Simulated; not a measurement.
Two members of one family (Series CdX2), computed with an electronic-structure code in the gas phase; def2 core potentials for Cd, no spin–orbit coupling. The two geometries come from different levels. Binding counts from free atoms in the multiplicity of their measured ground term, without zero-point energy. A dash marks a value that wasn't run or was left out as unsound. The structures are stationary points that may keep the symmetry of their start.

First: Cd(CN)2 (singlet, charge 0, r2SCAN-D4/def2-SVP geometry).

```csv
atom,x (Å),y (Å),z (Å)
Cd1,-0.006,-0.002,-0.004
C2,0.425,-1.978,0.269
N3,0.677,-3.105,0.429
C4,-0.430,1.976,-0.274
N5,-0.666,3.109,-0.422
```

| level | HOMO (eV) | LUMO (eV) | gap (eV) | vertical IE (eV) | binding per atom (eV) |
| --- | --- | --- | --- | --- | --- |
| LDA (SPW92)/def2-TZVP | -8.73 | -3.35 | 5.38 | – | 5.26 |
| PBE-D4/def2-SVP | -8.29 | -2.83 | 5.46 | – | 4.74 |
| r2SCAN-D4/def2-TZVP | -8.93 | -2.82 | 6.10 | 11.69 | 4.40 |
| B97M-V/def2-TZVP | -8.84 | -2.93 | 5.91 | – | 4.38 |
| PBE0-D4/def2-TZVP | -9.98 | -2.27 | 7.72 | 12.02 | 4.46 |

Metal–donor distances: 2 × C 2.04 Å.

Second: Cd(NH2)2 (singlet, charge 0, r2SCAN-D4/def2-TZVP geometry).

```tsv
atom	x (Å)	y (Å)	z (Å)
Cd1	0.062	-0.025	0.038
N2	-0.591	-1.925	0.097
H3	-1.587	-1.987	-0.097
H4	-0.133	-2.503	-0.601
N5	0.926	1.788	0.106
H6	0.817	2.223	1.017
H7	0.507	2.429	-0.561
```

Question: What does the change do? Estimate second minus first.

Answer: 
```tsv
level	Δ HOMO (eV)	Δ LUMO (eV)	Δ gap (eV)	Δ vertical IE (eV)	Δ binding per atom (eV)
LDA (SPW92)/def2-TZVP	3.10	1.74	-1.36	–	-1.98
PBE-D4/def2-SVP	3.19	1.65	-1.54	–	-1.89
r2SCAN-D4/def2-TZVP	3.29	1.71	-1.58	-3.23	-1.63
B97M-V/def2-TZVP	3.18	1.55	-1.63	–	-1.62
PBE0-D4/def2-TZVP	3.29	1.65	-1.64	-3.34	-1.69
```

Metal–donor distances: 2 × N 2.01 Å.

Cost: 19 timed runs behind this (inputs of 5 to 7 atoms) needed 0.55 to 55 s of wall time each (median 3.6 s), on 4 threads of Arm Neoverse V1 or Arm Neoverse V2. For example: PBE-D4/def2-SVP single point (2 runs, 5 to 7 atoms), 0.55 to 0.6 s each; B97M-V/def2-TZVP single point (2 runs, 5 to 7 atoms), 3.6 to 3.8 s each; r2SCAN-D4/def2-SVP relaxation (5 atoms), 4.9 s; r2SCAN-D4/def2-TZVP relaxation (7 atoms), 11 s. This isn't a like-for-like benchmark. The hosts were shared, and the program was a development build.
